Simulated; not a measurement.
Saddle point of C2H4FI, closed shell (C₂H₄FI (FCCI) → C₂H₃F (C=CF) + HI; bonds formed: I1–H8; bonds broken: I1–C2, C5–H8), PBE0-D4/def2-TZVP structure:

I1  (-2.184, -0.680, 1.281)
C2  (0.393, -0.694, -0.300)
H3  (-0.179, -1.188, -1.073)
H4  (0.915, -1.300, 0.430)
C5  (0.380, 0.693, -0.217)
F6  (1.228, 1.280, 0.652)
H7  (0.193, 1.299, -1.103)
H8  (-0.745, 0.589, 0.331)
(Å)

Energies are electronic, without zero-point energy. Barriers and step energies count from the start structure reached by relaxing down the imaginary mode; all methods use the PBE0-D4 structures, on which another method's saddle can fall below an end. Computed with an electronic-structure code (basis: def2-TZVPP, with def2-QZVPP for the basis limit); correlated methods freeze the cores. Filled d shells of the heavier atoms are correlated. Core potentials replace the inner electrons of the atoms past krypton. The def2 sets are not built for correlating such inner shells, so the correlated values are less sure here. B3LYP uses VWN-RPA correlation. Extrapolation: Hartree–Fock as exp(−7.88 √X), correlation as X^−2.97.

| method | barrier (eV) | step energy (eV) |
| --- | --- | --- |
| SPW92 | 2.292 | 0.986 |
| PBE-D4 | ? | 0.834 |
| BLYP-D4 | 2.224 | 0.676 |
| r2SCAN-D4 | ? | 0.866 |
| B97M-V | 2.570 | 0.809 |
| PBE0-D4 | 2.638 | 0.947 |
| B3LYP-D4 | 2.504 | 0.779 |
| r2SCAN0-D4 | 2.704 | 0.950 |
| BHLYP-D4 | 2.838 | 0.897 |
| CAM-B3LYP-D4 | 2.766 | 0.827 |
| wB97X-V | 2.955 | 0.956 |
| wB97M-V | 2.841 | 0.869 |
| B2PLYP | 2.681 | 0.812 |
| PBE-QIDH | ? | 1.021 |
| RPA on PBE | 2.760 | 0.880 |
| HF | 3.037 | 0.769 |
| MP2 | 3.110 | 0.968 |
| CCSD | 3.038 | 0.869 |
| CCSD(T) | 2.867 | 0.863 |

(1) Fill in the withheld barriers. (Judge from chemistry; the value comes from the calculation.)

No T1 diagnostic of these runs exceeds 0.033. The T1 diagnostic is large here, which may signal multireference character or strong orbital relaxation, so CCSD(T) is less sure.

## Answers

(1) The calculation gives: PBE-D4 2.305; PBE-QIDH 2.930; r2SCAN-D4 2.455 eV. Each is the energy of the saddle less that of the start structure, by the same method.

For comparison, the barrier by CCSD(T) at an estimated basis limit (MP2 extrapolated from triple and quadruple zeta, plus CCSD(T) − MP2 in triple zeta) is 2.824 eV.

For scale, one of the runs: CCSD(T)/def2-TZVPP, 199 basis functions (an equivalent command: `dft run in.yaml --threads 4`). Time: 84 s of wall clock on 4 CPU threads; the host was shared. Peak host memory: 2.9 GiB.
